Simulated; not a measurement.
The numbers below are computed, except where a source is named.
The ytterbium ion Yb29+, 41 electrons, occupied as [Kr] 4d5. Level of theory: scalar-relativistic Kohn-Sham, SCAN, spin-polarised, spherical densities, finite nucleus; open shells are filled with parallel spins first (spin-orbit coupling, left out, can overturn this in heavy ions); meta-GGA in the generalised Kohn-Sham scheme; Fermi nuclear charge, rms radius 5.3108 fm (a radial shooting solver on a logarithmic mesh with Libxc functionals).

X-ray form factor f0, the Fourier transform of the density (f0(0) = 41):

| sin(theta)/lambda (1/angstrom) | f0 (electrons) |
|---|---|
| 0.05 | 40.924 |
| 0.1 | 40.698 |
| 0.15 | 40.325 |
| 0.2 | 39.814 |
| 0.25 | 39.173 |
| 0.3 | 38.415 |
| 0.4 | 36.600 |
| 0.5 | 34.490 |
| 0.6 | 32.212 |
| 0.8 | 27.624 |
| 1 | 23.552 |
| 1.25 | 19.625 |
| 1.5 | 16.856 |
| 2 | 13.093 |

The calculation behind this needed 0.26 s on one thread (processor not recorded).
